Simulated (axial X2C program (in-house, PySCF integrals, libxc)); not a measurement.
# Curves of HsF²⁺ from open-shell CI on d5 s0 p(π)0

Calculated with an axial X2C code built on PySCF integrals: two-component X2C with atomic mean-field Coulomb and Gaunt terms, basis Hs dyall-v3z, F dyall-v3z (cores contracted in-house). Orbitals come from Hartree–Fock averaged over the configuration Hs d5 s0 p(π)0; CI then distributes these electrons over the d, s, p(π) shells of Hs.

Scan along the bond; masses Hs 270 u (mass number), F 18.998 u. Energies in cm⁻¹ from the lowest point; levels are followed by energy order within each Ω. Lowest level at 1.789 Å: 100% d5.

```csv
R (Å),(1)Ω=1/2,(1)Ω=3/2,(1)Ω=5/2,(2)Ω=1/2,(2)Ω=5/2,(2)Ω=3/2,(1)Ω=7/2,(3)Ω=1/2,(3)Ω=5/2
1.664,4337,5877,5904,11640,16578,17014,18436,18832,19899
1.726,1019,2568,2854,9414,14142,14524,16043,16531,17431
1.789,0,1564,2022,9297,13763,14077,15748,16044,17146
1.861,883,2457,3036,10977,15133,15398,17265,17189,18749
1.932,3188,4758,5401,13866,17749,18005,20056,19624,21645
2.013,6883,8424,9089,18030,21669,21946,24185,23406,25873
2.111,12128,13597,14233,23628,27074,27390,29824,28709,31576
```

(1) Fit the curves (1)Ω=1/2, (1)Ω=3/2, (1)Ω=5/2, (2)Ω=1/2, (2)Ω=5/2, (2)Ω=3/2, (1)Ω=7/2, (3)Ω=1/2, (3)Ω=5/2 near their minima.

The 9 lowest curves are shown; the next is (3)Ω=3/2, from 17823 cm⁻¹.

There is no dynamic correlation: spin–orbit spacings and, for f shells, spacings inside one term are the most reliable numbers, splittings between terms come out too wide, and energies between configurations are not reliable, so the lowest level need not be the ground state of the molecule. For d shells the ligand-field splittings (σ, π, δ) and their order can be off by a thousand cm⁻¹ or more. At most 4 roots were kept for each Ω > 0 (twice that for Ω = 0) within 3.2 eV of the lowest, so higher up levels can be missing between those listed; levels with Ω > 0 are doubly degenerate and listed once, Ω = 0 levels singly. Some active spinors are only partly of the character that their shell is named for, so the shell names and counts are nominal. States that fill the shells left empty in the average are placed too high.

Results:

(1) From the open-shell CI curves, Te from the lowest:

```csv
level,Te (cm⁻¹),Re (Å),ωe (cm⁻¹)
(1)Ω=1/2,0,1.792,891.2
(1)Ω=3/2,1564,1.791,891.1
(1)Ω=5/2,2021,1.786,887.6
(2)Ω=1/2,9130,1.761,918.4
(2)Ω=5/2,13697,1.771,886.7
(2)Ω=3/2,14027,1.773,886.4
(1)Ω=7/2,15650,1.767,907.7
(3)Ω=1/2,16014,1.777,844.5
(3)Ω=5/2,17035,1.766,929.7
```

Without dynamic correlation distances can be off by several hundredths of an Å (long for ionic bonds, short for multiple bonds) and the wavenumbers are rough.

Cost: 9 timed runs behind this (inputs of 2 atoms) took 1.7 to 35 s of wall time each (median 2 s), on one thread of Arm Neoverse V1. The hosts were shared with other jobs.
